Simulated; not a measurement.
Problem. Th75+, configuration [Ne] 3s2 3p3. All-electron calculation, scalar-relativistic Kohn-Sham, SCAN, spin-polarised, spherical densities, finite nucleus; open shells are filled with parallel spins first (spin-orbit coupling, left out, can overturn this in heavy ions); meta-GGA in the generalised Kohn-Sham scheme; Fermi nuclear charge, rms radius 5.7848 fm. Program: a radial shooting solver on a logarithmic mesh with Libxc functionals. Some entries of the table are withheld. Estimate them.

orbital  occ.  eigenvalue (eV)  <r> (bohr)  <1/r> (bohr^-1)
1s up       1        -116918.7     0.01410            117.9
1s down     1        -116902.1     0.01410            118.0
2s up       1        -27050.40     0.05863              (1)
2s down     1        -27038.99     0.05862              (2)
2p up       3        -23753.72         (3)            23.74
2p down     3        -23736.21         (4)            23.73
3s up       1        -10868.52      0.1428            11.15
3s down     1        -10804.85      0.1430            11.13
3p up       3        -9910.676      0.1435            9.917

Solution. 
(1) 2s up <1/r> (bohr^-1): 28.11
(2) 2s down <1/r> (bohr^-1): 28.10
(3) 2p up <r> (bohr): 0.05413
(4) 2p down <r> (bohr): 0.05413

Timing: the calculation behind this took 0.17 s of wall time on one thread (processor not recorded).
